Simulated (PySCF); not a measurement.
# A survey of 29Si NMR shifts

Theory: geometry: GFN2-xTB, NMR shieldings at PBE0/pcSseg-1/GIAO, in PySCF 2.14 (non-relativistic, one averaged value for each set of equivalent atoms, single conformer, in vacuum).

Shieldings were converted by a linear fit to measured shifts: 29Si: δ = 279.94 − 0.822σ (rms 8.9 ppm, 72 shifts, 25.8 ppm with the 6 outliers that the fit left out vs TMS, solution or neat liquid). A few per cent of atoms miss by over 2 rms, more outside the fitted compound classes.

Question: Give the 29Si shifts of `C=C(C#N)C[SiH2]CC`, `N[SiH2]C#CCC1CC1`, `C[SiH2]N[SiH2][SiH2]F`, `CC(C)(C)[SiH2]C[SiH3]`.

Answer: 
```csv
compound,environment,δ (ppm)
C=C(C#N)C[SiH2]CC,"silicon bonded to 2 C, 2 H",-28.3
N[SiH2]C#CCC1CC1,"silicon bonded to C, N, 2 H",-59.7
[CH3:1][SiH2:2][NH:3][SiH2:4][SiH2:5][F:6],"Si5: silicon bonded to F, Si, 2 H",-4.7
[CH3:1][SiH2:2][NH:3][SiH2:4][SiH2:5][F:6],"Si2: silicon bonded to C, N, 2 H",-30.6
[CH3:1][SiH2:2][NH:3][SiH2:4][SiH2:5][F:6],"Si4: silicon bonded to N, Si, 2 H",-55.5
[CH3:1][C:2]([CH3:3])([CH3:4])[SiH2:5][CH2:6][SiH3:7],"Si5: silicon bonded to 2 C, 2 H",-24.6
[CH3:1][C:2]([CH3:3])([CH3:4])[SiH2:5][CH2:6][SiH3:7],"Si7: silicon bonded to C, 3 H",-68.1
```

Question: Order these by 29Si shift, lowest first.
A. [SiH3]c1cnns1
B. O[SiH](O)SC1CC1
C. CC[Si@@H]1CC[C@H]1C#N
D. C=CC/N=C\C(=C)[SiH3]
E. CS[SiH2]OC(C)=O

Answer: A (-76.0 ppm, silicon bonded to C, 3 H), D (-67.3 ppm, silicon bonded to C, 3 H), B (-27.1 ppm, silicon bonded to 2 O, S, H), E (-14.7 ppm, silicon bonded to O, S, 2 H), C (-0.8 ppm, silicon bonded to 3 C, H, in a 4-membered ring).

Time and hardware: 9 timed runs behind this (PBE0/pcSseg-1 NMR shielding; inputs of 10 to 23 atoms) took 12 to 84 s of wall time each (median 33 s), on one thread of various Arm Neoverse and Intel Xeon processors. The hosts were shared with other jobs.
